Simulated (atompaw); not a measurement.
**Th (Z = 90) PAW (atompaw): all-electron and pseudo phase curves**

thorium, PAW, made with atompaw 4.2.0.5 (PBE, scalar-relativistic). Core [Xe] 4f14 5d10, reference 5f0 6s2 6p6 6d3 7s1 7p0. Waves: 6s (bound): rc 2.50 bohr; 7s (bound): rc 2.20 bohr; 6p (bound): rc 2.25 bohr; 7p (bound, empty): rc 3.00 bohr; 6d (bound): rc 3.00 bohr; 6d channel at 1.75 Ry: rc 3.00 bohr; 5f (bound, empty): rc 3.00 bohr; 5f channel at 1.25 Ry: rc 3.00 bohr. Local part: ultrasoft scheme with l = 4 at 0 Ry, radius 2.20 bohr. Core correction: smooth core density matched at 1.80 bohr. Augmentation charge: besselshape compensation charge, radius 2.75 bohr; PAW radius 3.00 bohr; waves and projectors: custom rrkj vanderbiltortho.

The phase is arctan(r·u′/u) with u = r·R(r), unwrapped; energies in Ry, scanned from -5 to 5 Ry. A pole is an energy at which the radial function vanishes at the test radius. The pseudo phase is shifted by a multiple of π to meet the all-electron one at the reference energy, and phase errors are pseudo minus all-electron; the curves can meet again beyond the range given. Levels narrower than the energy grid can be missing from the lists of poles.

For each channel, where are the poles, and over which energies does the pseudopotential scatter like the atom?

| channel | radius (bohr) | reference energy (Ry) | poles, all-electron | poles, pseudo | unbroken range about the reference energy with phases within 0.05 rad | phase error 1 Ry above the reference energy (rad) |
| --- | --- | --- | --- | --- | --- | --- |
| s | 3.02 | -0.30 | -3.22, 2.71 | -3.22, 2.23, 3.48 | below 2.3 | -0.007 |
| p | 3.02 | -0.08 | -1.36, 4.48 | -1.36, 3.90 | below 1.2 | -0.015 |
| d | 3.02 | -0.19 | 0.93 | 0.93 | below 3.4 | +0.000 |
| f | 3.02 | -0.21 | -0.05, 4.03 | -0.05, 3.95 | the whole range | -0.001 |

Phases in the p channel:

| E (Ry) | all-electron | pseudo |
| --- | --- | --- |
| -5.00 | 1.405 | 1.403 |
| -4.52 | 1.393 | 1.391 |
| -4.04 | 1.377 | 1.376 |
| -3.56 | 1.356 | 1.354 |
| -3.08 | 1.322 | 1.321 |
| -2.60 | 1.258 | 1.256 |
| -2.12 | 1.028 | 1.025 |
| -1.64 | -1.274 | -1.274 |
| -1.16 | -1.647 | -1.648 |
| -0.68 | -1.748 | -1.748 |
| -0.20 | -1.829 | -1.829 |
| 0.28 | -1.940 | -1.940 |
| 0.76 | -2.160 | -2.166 |
| 1.24 | -2.804 | -2.869 |
| 1.72 | -3.915 | -4.006 |
| 2.20 | -4.351 | -4.405 |
| 2.68 | -4.514 | -4.555 |
| 3.16 | -4.597 | -4.635 |
| 3.64 | -4.650 | -4.689 |
| 4.12 | -4.689 | -4.731 |
| 4.60 | -4.720 | -4.768 |

Timing: the atompaw run behind this took 38 s of wall time on one thread (processor not recorded).
